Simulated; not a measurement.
`N[Si]S` + CH₃SH → `CS[Si]S` + NH₃  (ligand exchange at the Si–N bond)

Computed with an electronic-structure code on PBE0-D4/def2-TZVP structures; ΔE is electronic, products minus reactants. CBS: def2 TZ/QZ extrapolation, frozen cores. Functionals use def2-TZVPP. B3LYP here is the variant with VWN-RPA as its local correlation; programs differ in this. Each species was taken in one conformer, which may not be the lowest.

| level | ΔE (kJ/mol) | difference from CCSD(T)/CBS |
| --- | --- | --- |
| PBE-D4 | -12.8 | -10.9 |
| PBE0-D4 | -7.6 | -5.7 |
| B3LYP-D4 | -1.3 | 0.6 |
| ωB97M-V | 3.6 | 5.5 |
| B2PLYP | 2.9 | 4.8 |
| PBE | -8.8 | -6.9 |
| B3LYP | 5.4 | 7.3 |
| HF/def2-TZVPP | 19.5 | 21.4 |
| MP2/def2-TZVPP | -2.5 | -0.6 |
| CCSD(T)/def2-TZVPP | 1.6 | 3.5 |
| HF/def2-QZVPP | 20.7 | 22.6 |
| SCS-MP2/def2-QZVPP | 2.3 | 4.2 |
| CCSD/def2-QZVPP | 6.0 | 7.9 |
| CCSD(T)/def2-QZVPP | 0.0 | 1.9 |
| HF/CBS(def2) | 20.8 | 22.7 |
| MP2/CBS(def2) | -6.3 | -4.4 |
| CCSD(T)/CBS | -1.9 | 0 |

Largest T1 diagnostic among the species: 0.015.

In def2-TZVPP, CCSD(T) changes the Hartree–Fock value by −17.9 kJ/mol (the triples alone add −5.5 kJ/mol) and MP2 changes it by −22.0 kJ/mol. The D4 term adds −6.7 kJ/mol with B3LYP and −3.7 kJ/mol with PBE0; it sums over pairs of atoms, weighted by their polarisabilities, and B3LYP, whose exchange is more repulsive, gets the larger term. From PBE to PBE0 (25 % exact exchange), in def2-TZVPP and without D4, ΔE moves by +4.9 kJ/mol.

CCSD(T)/CBS has its own doubt, a few kJ/mol and more with outer-core shells, so smaller differences from it don't rank the levels.

Wall times of runs on species here (4 to 8 atoms): PBE0-D4/def2-TZVPP single point (4 runs), 0.35 to 3.7 s each on 2 to 4 threads; CCSD(T)/def2-QZVPP single point (4 runs), 10 to 84 s each on 2 to 4 threads, plus one NVIDIA H100 GPU for one of the runs. They ran on various AMD EPYC, Arm Neoverse and Intel Xeon processors. The hosts and some GPUs were shared, and the program was a development build.
